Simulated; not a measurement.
One geometry of TiO(hfac)2 (C₁₀H₂F₁₂O₅Ti), several levels of theory.

```yaml
crystal:
  periodic: [false, false, false]
  atoms:
    - {symbol: Ti, position_ang: [0.002589, -0.001471, 0.849053]}
    - {symbol: O, position_ang: [0.007470, -0.004246, 2.441867]}
    - {symbol: O, position_ang: [1.945567, -0.006603, 0.308435]}
    - {symbol: C, position_ang: [2.756948, 0.925543, 0.042744]}
    - {symbol: C, position_ang: [4.197936, 0.450164, -0.186109]}
    - {symbol: F, position_ang: [4.235459, -0.369662, -1.240312]}
    - {symbol: F, position_ang: [4.633460, -0.213405, 0.884450]}
    - {symbol: F, position_ang: [5.028777, 1.473482, -0.418035]}
    - {symbol: C, position_ang: [2.439111, 2.283657, -0.080363]}
    - {symbol: C, position_ang: [1.103318, 2.686578, 0.036912]}
    - {symbol: C, position_ang: [0.719254, 4.152928, -0.201165]}
    - {symbol: F, position_ang: [0.097856, 4.640499, 0.872848]}
    - {symbol: F, position_ang: [-0.109227, 4.233618, -1.246263]}
    - {symbol: F, position_ang: [1.791425, 4.913683, -0.452821]}
    - {symbol: O, position_ang: [0.121924, 1.936453, 0.305678]}
    - {symbol: H, position_ang: [3.213841, 3.009980, -0.317448]}
    - {symbol: O, position_ang: [-1.943656, 0.005508, 0.320361]}
    - {symbol: C, position_ang: [-2.756650, -0.925719, 0.056384]}
    - {symbol: C, position_ang: [-4.199014, -0.449569, -0.161955]}
    - {symbol: F, position_ang: [-4.242988, 0.374043, -1.212951]}
    - {symbol: F, position_ang: [-4.627997, 0.210130, 0.913628]}
    - {symbol: F, position_ang: [-5.031246, -1.472075, -0.392480]}
    - {symbol: C, position_ang: [-2.439577, -2.283388, -0.073412]}
    - {symbol: C, position_ang: [-1.103093, -2.686695, 0.034278]}
    - {symbol: C, position_ang: [-0.720505, -4.152201, -0.211254]}
    - {symbol: F, position_ang: [-0.092671, -4.643540, 0.857276]}
    - {symbol: F, position_ang: [0.101663, -4.229225, -1.261590]}
    - {symbol: F, position_ang: [-1.794184, -4.912066, -0.459121]}
    - {symbol: O, position_ang: [-0.120070, -1.937504, 0.299666]}
    - {symbol: H, position_ang: [-3.215750, -3.008889, -0.308282]}
basis:
  gaussian: {orbitals: def2-SVP, initial_orbitals: start.molden}
correlation: {method: mp2}
scf: {omitted_lower_state_checks: [starts]}
output: {orbitals: {seedname: orbitals}}
```

The file start.molden holds the orbitals of an earlier run on this structure, at another level or in another basis.

```sh
$ dft run in.yaml --threads 2 --pin off --events-out ev --progress --plain --max-ram 32768MiB --backend cuda --devices 0, --max-vram 18GiB
```

Shortened log:

```
Functional definition: HF
4102 factors; integrals over basis functions are off by at most 1.3e-3 eV
mean field evaluation 1: about -76032.2007 eV, gradient 5.7e1 eV
mean field evaluation 2: about -76037.9358 eV, gradient 5.2e0 eV
mean field evaluation 4: about -76038.9391 eV, gradient 1.6e0 eV
mean field evaluation 8: about -76038.9443 eV, gradient 1.6e-4 eV
mean field -76038.94426298 eV, -2794.3796606168 hartree, gradient 2.7e-6 eV, S^2 0.000000; 0 other end points of the search recorded, 0 dependent functions left out
32 core orbitals not correlated: weight in the atoms' cores, before any rotation towards them, 1.000 or more for the frozen orbitals, at most 0.000 for the correlated occupied ones
reference -76038.94426298 eV, -2794.3796606168 hartree; 84, 84 occupied and 303, 303 virtual orbitals, 4102 factors
second order -128.29803270 eV of doubles, -0.00000000 eV of singles
Total energy: -76167.24229568 eV, -2799.0945263551 hartree
Checks for a lower state left out: starts
```

Run time 7 s (2 threads of AMD EPYC 7R13 on a shared host and a share (18 GiB) of an NVIDIA H100 80GB HBM3).

As the first input, with `gaussian: {orbitals: def2-TZVP, fitting: {mean_field: def2-universal-jkfit}, initial_orbitals: start.molden}`, `hamiltonian: {xc: pbe, dispersion: d4}`, `output: {forces: true, orbitals: {seedname: orbitals}}` and without the key `correlation` (abridged; 8 s):

```
Functional definition: PBE
mean field -76325.67266264 eV, -2804.9167349529 hartree, gradient 1.4e-5 eV, S^2 0.000000
Total energy: -76326.79480338 eV, -2804.9579728645 hartree
Atom 0 force    -0.002950     0.001635    -0.974506 eV/Å
Atom 1 force     0.003787    -0.002157     1.237503 eV/Å
Atom 2 force    -0.025059    -0.318732     0.023248 eV/Å
Atom 3 force    -0.031025     0.401907    -0.043383 eV/Å
Atom 4 force    -0.403746     0.219180     0.058956 eV/Å
Atom 5 force     0.048794    -0.443220    -0.576621 eV/Å
Atom 6 force     0.262728    -0.352563     0.570998 eV/Å
Atom 7 force     0.440906     0.480956    -0.115582 eV/Å
Atom 8 force    -0.002771     0.001005    -0.000160 eV/Å
Atom 9 force     0.407843    -0.058971    -0.043124 eV/Å
Atom 10 force     0.187899    -0.409250     0.060939 eV/Å
Atom 11 force    -0.322246     0.285309     0.562405 eV/Å
Atom 12 force    -0.436790     0.073755    -0.562385 eV/Å
Atom 13 force     0.498055     0.404650    -0.123908 eV/Å
Atom 14 force    -0.325879    -0.004627     0.026709 eV/Å
Atom 15 force    -0.088671    -0.081646     0.030101 eV/Å
Atom 16 force     0.025242     0.318678     0.024206 eV/Å
Atom 17 force     0.030704    -0.401799    -0.044940 eV/Å
Atom 18 force     0.404059    -0.219398     0.055680 eV/Å
Atom 19 force    -0.052328     0.445279    -0.574701 eV/Å
Atom 20 force    -0.259223     0.350470     0.573825 eV/Å
Atom 21 force    -0.441561    -0.480503    -0.114596 eV/Å
Atom 22 force     0.002735    -0.000952    -0.000199 eV/Å
Atom 23 force    -0.408177     0.059080    -0.040352 eV/Å
Atom 24 force    -0.187664     0.409182     0.063454 eV/Å
Atom 25 force     0.325805    -0.287382     0.559781 eV/Å
Atom 26 force     0.433625    -0.071778    -0.565540 eV/Å
Atom 27 force    -0.499035    -0.404303    -0.122358 eV/Å
Atom 28 force     0.326082     0.004667     0.024737 eV/Å
Atom 29 force     0.088862     0.081524     0.029811 eV/Å
Dipole moment:    -0.001476     0.000848    -0.485063 e Å
Checks for a lower state left out: starts
```

As the first input, with `gaussian: {orbitals: def2-TZVP, fitting: {mean_field: def2-universal-jkfit}, initial_orbitals: start.molden}`, `hamiltonian: {xc: {name: B3LYP}, dispersion: d4}` and without the key `correlation` (abridged; 11 s):

```
Functional definition: B3LYP
mean field -76383.78095001 eV, -2807.0521751267 hartree, gradient 2.5e-5 eV, S^2 0.000000
Total energy: -76385.54535204 eV, -2807.1170157051 hartree
Checks for a lower state left out: starts
```

Geometry: r2SCAN-D4/def2-SVP.

B3LYP takes the VWN-RPA correlation. Correlated methods freeze 32 core orbitals; core or outer-core shells of Ti are correlated, in sets that lack core-valence functions. Single mean-field runs in def2-TZVP are fitted with def2-universal-jkfit.
